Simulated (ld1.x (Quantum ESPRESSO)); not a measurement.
Before and after: TM potential for U

uranium (U), norm-conserving Troullier–Martins (Kleinman–Bylander form), made with ld1.x (Quantum ESPRESSO) 7.5 (PW91, fully relativistic). Core [Xe] 4f14 5d10 6s2, reference 5f3 6p6 6d1 7s2 7p0. Waves: 6p (bound): rc 2.55 bohr; 6d (bound): rc 2.90 bohr; 5f (bound): rc 1.70 bohr; 7s (bound): rc 3.65 bohr. Local part: the s channel. Core correction: a·sin(br)/r model core inside 1.70 bohr.

Open shells are filled in proportion to 2j + 1 (rel_dist='average').

All-electron outer shells of the reference configuration (PW91, scalar-relativistic, ld1.x):

```json
{"shell": "5d", "level (eV)": "-99.01", "outermost node (bohr)": "0.43", "outermost maximum (bohr)": "0.80"}
{"shell": "6s", "level (eV)": "-47.92", "outermost node (bohr)": "0.78", "outermost maximum (bohr)": "1.35"}
{"shell": "6p", "level (eV)": "-23.28", "outermost node (bohr)": "0.89", "outermost maximum (bohr)": "1.61"}
{"shell": "7s", "level (eV)": "-4.28", "outermost node (bohr)": "1.75", "outermost maximum (bohr)": "3.46"}
{"shell": "5f", "level (eV)": "-3.38", "outermost node (bohr)": "0.44", "outermost maximum (bohr)": "1.05"}
{"shell": "6d", "level (eV)": "-2.37", "outermost node (bohr)": "1.07", "outermost maximum (bohr)": "2.41"}
{"shell": "7p", "level (eV)": "-1.19", "outermost node (bohr)": "2.22", "outermost maximum (bohr)": "4.97"}
```

Change: wave 7s (bound): rc 3.65 bohr becomes 7s (bound): rc 4.96 bohr.

Cutoffs: the cutoffs (Ry, on a coarse ladder) from which the occupation-weighted sum of valence levels, in a spherical-Bessel basis at the reference potential, stays within 10 and 1 mRy of its value at 400 Ry; they do not see the model core or the augmentation charge, which bear on the density cutoff. Errors are all-electron minus pseudo energies relative to the spin-unpolarised reference configuration.

**Question.** Predict the effect on cutoff, ghosts and configuration errors.

**Answer.** The potential gets neither clearly harder nor softer (90 Ry and 100 Ry → 90 Ry and 100 Ry); of the 7 tests that both files solve, the error grows in 2 and shrinks in 5 by more than 15 % and 0.3 meV (median size 30.1 → 8.3 meV); neither file shows a bound ghost.

| quantity | base | changed |
| --- | --- | --- |
| cutoff, loose | 90 Ry | 90 Ry |
| cutoff, tight | 100 Ry | 100 Ry |
| bound ghosts | none | none |
| error for 5f3 6p6 6d1 7s1 7p0, meV [ΔE 6.76 eV] | -3.8 | -2.4 |
| error for 5f3 6p6 6d1 7s0 7p0, meV [ΔE 18.85 eV] | -30 | -99 |
| error for 5f3 6p6 6d0 7s0 7p0, meV [ΔE 37.03 eV] | -44 | -281 |
| error for 5f3 6p5 6d1 7s2 7p0, meV [ΔE 28.43 eV] | -131 | +51 |
| error for 5f3 6p6 6d2 7s1 7p0, meV [ΔE 1.97 eV] | -11 | +7.8 |
| error for 5f3 6p6 6d2 7s0 7p0, meV [ΔE 8.27 eV] | -35 | -8.3 |
| error for 5f3 6p6 6d1.5 7s1.5 7p0, meV [ΔE 0.97 eV] | -3.0 | +2.2 |

Of two timed runs behind this, the shorter took 3.4 s of wall time and the longer 4.8 s, on one thread (processor not recorded).
